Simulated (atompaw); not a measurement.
## PBEsol PAW (atompaw) dataset for europium, scalar-relativistic all-electron reference.

atompaw 4.2.0.5 was run on this input:

```
Eu 63
GGA-PBESOL scalarrelativistic loggrid 2001 logderivrange -5 5 251
6 6 5 4 0 0
6 0 1
6 1 1
5 2 0
4 3 7
0 0 0
c
c
c
c
v
v
c
c
c
v
v
c
c
v
v
3
2.85 2.25 1.95 2.10
n
n
y
1.25
n
y
0.3
n
custom polynom2 7 10 vanderbiltortho gaussian
4 0.5 troulliermartins
1.75
2.40
1.90
2.85
2.75
2.75
1.55
1.55
PWSCFOUT
UPFDX 0.0125d0 UPFXMIN -7.d0 UPFZMESH 63.d0
END
```

Command:

```bash
atompaw < Eu.input > Eu.log
```

The program printed (summary file):

```
Completed calculations for Eu (AE)

 Exchange-correlation type: GGA, Perdew-Burke-Ernzerhof modified (PBEsol)

 Radial integration grid is logarithmic
 r0 =   1.0731559E-04 h =   6.7608823E-03   n =      2001 rmax =   8.0000000E+01

 Scalar relativistic calculation

 AEatom converged in  46 iterations
   nz     =  63.00
   delta  =       4.077803900641E-14

 All Electron Orbital energies:
  n  l      occupancy      energy
  1  0      2.0000000E+00 -3.5538286E+03
  2  0      2.0000000E+00 -5.8368583E+02
  3  0      2.0000000E+00 -1.2849959E+02
  4  0      2.0000000E+00 -2.5568731E+01
  5  0      2.0000000E+00 -3.3860431E+00
  6  0      1.0000000E+00 -3.2074535E-01
  2  1      6.0000000E+00 -5.2010023E+02
  3  1      6.0000000E+00 -1.0871488E+02
  4  1      6.0000000E+00 -1.9060550E+01
  5  1      6.0000000E+00 -1.8483132E+00
  6  1      1.0000000E+00 -1.3124427E-01
  3  2      1.0000000E+01 -8.2257875E+01
  4  2      1.0000000E+01 -9.9976070E+00
  5  2      0.0000000E+00 -1.8780430E-01
  4  3      7.0000000E+00 -2.9960625E-01

 Total energy
   Total                    :   -21680.42169037572239

 ---
 Completed calculations for Eu (SC)

 Exchange-correlation type: GGA, Perdew-Burke-Ernzerhof modified (PBEsol)

 Radial integration grid is logarithmic
 r0 =   1.0731559E-04 h =   6.7608823E-03   n =      2001 rmax =   8.0000000E+01

 Scalar relativistic calculation

 SCatom converged in   4 iterations
   nz     =  63.00
   delta  =       6.411341041431E-14

 Valence Electron Orbital energies:
  n  l      occupancy      energy
   5  0      2.0000000E+00 -3.3860431E+00
   6  0      1.0000000E+00 -3.2074535E-01
   5  1      6.0000000E+00 -1.8483131E+00
   6  1      1.0000000E+00 -1.3124427E-01
   5  2      0.0000000E+00 -1.8780430E-01
   4  3      7.0000000E+00 -2.9960625E-01

 Total energy
   Total                    :   -21680.42169037266285
   Valence                  :     -634.27027987086603

 PAW parameters:
       lmax =            3
         rc =    2.8544392413425421
        irc =         1508
   rc_shape =    2.2529365386753466
    rc_vloc =    1.9547233975934712
    rc_core =    2.1056460640606578
   Vloc: Norm-conserving Troullier-Martins with l= 4;e=   5.0000E-01
   Projector type: improved polynomial pseudization + Vanderbilt ortho.
   Gaussian compensation charge shape with gausstol =   1.0000E-04

 Number of basis functions     8
 No.   n  nodes  l      Energy         Cp coeff         Occ
  1    5    4    0   -0.3386043E+01  0.1360900E+00  0.2000000E+01
  2    6    5    0   -0.3207453E+00  0.1251275E+02  0.1000000E+01
  3    5    3    1   -0.1848313E+01  0.4582300E+00  0.6000000E+01
  4    6    4    1   -0.1312443E+00  0.3060906E+02  0.1000000E+01
  5    5    2    2   -0.1878043E+00 -0.3397915E+01  0.0000000E+00
  6  999    3    2    0.1250000E+01 -0.4697904E+00  0.0000000E+00
  7    4    0    3   -0.2996062E+00 -0.3446786E+02  0.7000000E+01
  8  999    1    3    0.3000000E+00 -0.1332328E+03  0.0000000E+00

 Eigenvalues of overlap operator (in the basis of projectors):
    1        3.18656688E-01
    2        4.22949175E-01
    3        1.78265445E+00
    4        8.34559871E+00
    5        3.34654345E+02
    6        1.08877226E+03
    7        3.60715973E+03
    8        1.27431029E+05

 Orbital leakage outside PAW augmentation regions
   orb  is_core?  %out_of_sphere
   1 0    T           0.00
   2 0    T          -0.00
   3 0    T          -0.00
   4 0    T           0.00
   5 0    F           0.68
   6 0    F          83.01
   2 1    T           0.00
   3 1    T          -0.00
   4 1    T           0.00
   5 1    F           3.48
   6 1    F          95.37
   3 2    T           0.00
   4 2    T           0.00
   5 2    F          48.04
   4 3    F           1.63

 Summary of PAW energies
   Total valence energy     :   -634.27026930675993
   Smooth energy            :     59.42498448468688
   One center               :   -693.69525379144682
   Smooth kinetic           :     33.29780223125515
   Vloc energy              :     -6.22083269758482
   Smooth exch-corr         :    -12.86358452376610
   One-center xc            :   -463.50132561820476
```

The run took about 36 s on one core of a shared server CPU.
